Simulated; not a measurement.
Total energies of Cu(CNMe)(OH) (C₂H₄CuNO) from the program at PBE0-D4/def2-TZVP, gas phase (1 Eh = 27.2114 eV = 2625.5 kJ/mol). The reference geometry is relaxed at PBE0-D4/def2-SVP.

| state | geometry | energy (Eh) |
| --- | --- | --- |
| charge 0 singlet | reference | -1848.72486 |
| charge 1 doublet | reference | -1848.42374 |
| free Cu atom (doublet) | – | -1640.24417 |
| free C atom (triplet) | – | -37.80537 |
| free N atom (quartet) | – | -54.54382 |
| free H atom (doublet) | – | -0.50104 |
| free O atom (triplet) | – | -75.01860 |

Task: Work out the vertical ionisation energy to the doublet.

Result: E(charge 1 doublet) − E(charge 0 singlet) = -1848.42374 − (-1848.72486) = 0.30112 Eh = 8.19 eV. For comparison, −ε of the highest occupied level is 6.10 eV at this level, 2.09 eV less.

Task: What is the binding energy per atom against free atoms?

Result: Atoms: 1 × (-1640.24417) + 2 × (-37.80537) + 1 × (-54.54382) + 4 × (-0.50104) + 1 × (-75.01860) = -1847.42149 Eh. Binding: -1847.42149 − (-1848.72486) = 1.30337 Eh = 35.47 eV, or 3.94 eV for each of 9 atoms (no zero-point energy, no counterpoise term).

Cost: of two timed runs behind this (PBE0-D4/def2-TZVP single point; inputs of 9 atoms), the shorter took 3.7 s of wall time and the longer 12 s, on 4 threads of Arm Neoverse V1. Launch command: `dft run in.yaml --threads 4 --pin off --events-out ev --progress --plain --max-ram 3916MiB`. The hosts were shared, so the times are rough. The program was a development build.
